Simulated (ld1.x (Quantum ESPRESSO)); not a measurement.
## Plane-wave convergence, TM semilocal potential for curium (Cm)

Cm, norm-conserving Troullier–Martins (semilocal form), made with ld1.x (Quantum ESPRESSO) 7.5 (PBE, scalar-relativistic). Core [Xe] 4f14 5d10 5f7, reference 6s2 6p6 6d1 7s0 7p0 (charge +2). Waves: 6p (bound): rc 2.15 bohr; 6d (bound): rc 2.05 bohr; 6s (bound): rc 1.95 bohr. Local part: the s channel. Core correction: none.

The pseudo-atom Hamiltonian at the reference potential is diagonalised in spherical Bessel functions j_l(qr) that vanish at 20 bohr, with q² up to the cutoff. All-electron valence levels (Ry): 6p -2.9253, 7p -0.7735, 6d -1.0675, 6s -5.1425, 7s -1.1681.

Question: How do the lowest levels (Ry) of each channel move with the cutoff, and are there ghosts?

Answer:

```tsv
cutoff (Ry)	p #1	p #2	p #3	d #1	d #2	s #1	s #2	s #3	Σ f·Δε (mRy)
8	-2.8805	-0.7699	-0.3472	-1.0509	-0.4056	-4.9088	-1.2272	-0.5062	753.4
15	-2.9026	-0.7795	-0.3512	-1.0663	-0.4101	-5.0733	-1.2353	-0.5084	276.0
25	-2.9236	-0.7822	-0.3520	-1.0673	-0.4103	-5.1291	-1.2533	-0.5141	37.3
45	-2.9251	-0.7826	-0.3522	-1.0675	-0.4103	-5.1412	-1.2552	-0.5150	4.0
60	-2.9253	-0.7826	-0.3522	-1.0675	-0.4103	-5.1421	-1.2559	-0.5152	1.1
90	-2.9253	-0.7826	-0.3522	-1.0675	-0.4103	-5.1425	-1.2560	-0.5153	0.0
400	-2.9253	-0.7826	-0.3522	-1.0675	-0.4103	-5.1425	-1.2560	-0.5153	0.0
```

Result: no extra level below or beside the all-electron valence levels (p, d, s tested); the semilocal form is local in each channel, so this says nothing of the separable form that plane-wave codes build from it; 10 mRy is reached at 45 Ry and 1 mRy at 70 Ry.

3 of 7 tests not solved or not reliable.

The calculation behind this took 4 s on one thread (processor not recorded).
